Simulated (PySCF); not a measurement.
C4H10AlO2, doublet, at a GFN2-xTB geometry (such geometries of metal compounds can be far from the true shape) (the spin is typed, not shown lowest). Base run: PySCF with CAMB3LYP/STO-3G.

The PySCF input:
```python
from pyscf import gto, scf, dft

mol = gto.M(
    atom='''
Al    0.067703   -0.002751    0.108264
O    -1.455115   -0.430798    0.620079
C    -2.728659   -0.765510    1.107870
C    -2.997874   -0.081654    2.440898
H    -3.476725   -0.456431    0.368677
H    -2.782615   -1.853843    1.225965
H    -2.941436    0.997768    2.320667
H    -3.986463   -0.349523    2.806104
H    -2.251882   -0.387993    3.170617
O     1.590312    0.149855   -0.542351
C     2.839146    0.282679   -1.170412
C     2.682751    0.784448   -2.598967
H     3.445958    0.986712   -0.589208
H     3.337179   -0.693696   -1.167682
H     2.186239    1.752083   -2.598877
H     3.657953    0.883104   -3.069885
H     2.077897    0.085344   -3.171963
''',
    basis='sto-3g',
    charge=0,
    spin=1,
    verbose=4,
)

mf = dft.UKS(mol)
mf.xc = 'camb3lyp'
mf.kernel()
mf.analyze()
```

The base run was repeated with changes; each row names its change, and settings that it needs were set with it.

```tsv
change	ΔE vs base (mEh)	fitting functions	dipole (D)
base	0.000	-	0.15
auxbasis = def2-universal-jkfit	-2.378	762	0.15
auxbasis = cc-pvtz-ri	-3.052	908	0.15
only_dfj = on; auxbasis = def2-universal-jfit	-3.837	455	0.16
auxbasis = def2-universal-jfit	192.1	455	0.15
auxbasis = cc-pvqz-jkfit	-0.299	1294	0.15
auxbasis = even-tempered beta=1.6	-7.042	604	0.15
auxbasis = default (with mf = mf.density_fit())	-2.378	762	0.15
auxbasis = cc-pvtz-jkfit	-0.353	895	0.15
auxbasis = def2-svp-ri	11.389	490	0.15
```

A fitting set is made for a task (jfit for Coulomb, jkfit for Coulomb and exchange, ri for correlation) and for a family of orbital bases.

Open shells are given as the SCF converged; they aren't shown to be the lowest states, and a large step between rows can be another state.
